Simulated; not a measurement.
Ca II, 19 electrons, occupied as [Ar] 4s1 (the NIST ground configuration). All-electron calculation, Dirac Kohn-Sham, LDA (Slater exchange, VWN5 correlation), spin-unpolarised, spherical densities, finite nucleus; Fermi nuclear charge, rms radius 3.4776 fm. Program: a radial shooting solver on a logarithmic mesh with Libxc functionals.

Spin-orbit splittings of the eigenvalues, e(l+1/2) - e(l-1/2), with zeta = 2 splitting/(2l+1) and mean radii in bohr:

shell,occ.,splitting (eV),zeta (eV),<r> j=l-1/2,<r> j=l+1/2
2p,6,3.677,2.451,0.3266,0.3292
3p,6,0.3914,0.2609,1.263,1.271

Timing: the calculation behind this took 0.09 s on one thread (processor not recorded).
